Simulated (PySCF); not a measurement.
**Ga2P3H9**

The system: Ga2P3H9, a small molecule; neutral, singlet. The structure, one conformer, was relaxed in the gas phase by PBE0-D3(BJ)/def2-SVP. No frequency run checks that it is a minimum.

SMILES: [PH2][GaH-]1[PH2+][GaH2-][PH2+]1

```xyz
14

P    -1.108    1.233   -0.053
Ga   -1.648   -1.063   -0.684
P     0.735   -1.144   -1.217
Ga    1.302    0.868    0.030
P     1.811    0.038    2.162
H    -1.682    1.731    1.142
H    -1.575    2.197   -0.982
H    -1.877   -1.888    0.628
H    -2.530   -1.115   -1.976
H     1.455   -2.311   -0.862
H     1.003   -1.087   -2.607
H     2.177    1.919   -0.728
H     1.382    1.221    2.841
H     0.547   -0.614    2.322
```
(Å; atoms numbered from 1)

Shieldings: GIAO PBE0/pcSseg-1. Shifts are against computed references at the same level: H TMS (σ 31.27 ppm). Core levels by delta-SCF with SCAN, pcX-2 on the ionised atom and pcseg-1 elsewhere, spin-free X2C (2p3/2 is the spin-free 2p value less a third of a first-order spin-orbit splitting); from the vacuum level, for chosen atoms.

(1) Give the shieldings and core levels atom by atom.

(2) By CAM-B3LYP/def2-SVPD (TDDFT singlets, Tamm-Dancoff triplets, ionisation by delta-SCF), where does absorption start, and what does vertical ionisation take?

Answers

(1) 
```csv
atoms,bonded to,σ (ppm),δ (ppm),core level (eV)
P1,2 Ga + 2 H,511.0,-,2p3/2 136.34
Ga2,2 P + 2 H,1550.4,-,-
P3,2 Ga + 2 H,516.9,-,2p3/2 136.44
Ga4,3 P + 1 H,1481.2,-,-
P5,1 Ga + 2 H,601.7,-,2p3/2 135.64
H6,1 P,28.25,3.02,-
H7,1 P,27.82,3.45,-
H8,1 Ga,26.48,4.78,-
H9,1 Ga,26.61,4.66,-
H10,1 P,28.16,3.10,-
H11,1 P,28.00,3.27,-
H12,1 Ga,26.32,4.95,-
H13,1 P,29.99,1.28,-
H14,1 P,29.84,1.43,-
```

Values are those of this one static structure; atoms that internal rotation interchanges would show their mean in an NMR spectrum.

(2) The lowest singlet lies at 5.35 eV (f 0.036), the strongest of the first 6 at 6.18 eV (f 0.128), the lowest triplet at 4.82 eV; vertical ionisation takes 8.65 eV.

Shieldings and excitations lack spin-orbit coupling, which matters at and next to atoms heavier than Zn.

Run times: 3 timed runs behind this (inputs of 14 atoms) took 38 s to 5.5 min of wall time each, on one thread of Arm Neoverse V2. Among them: PBE0/pcSseg-1 NMR shielding, 50 s; TDDFT CAM-B3LYP/def2-SVPD, 5.5 min. The times give a sense of scale, and aren't a controlled comparison. The hosts were shared, so the times are rough.
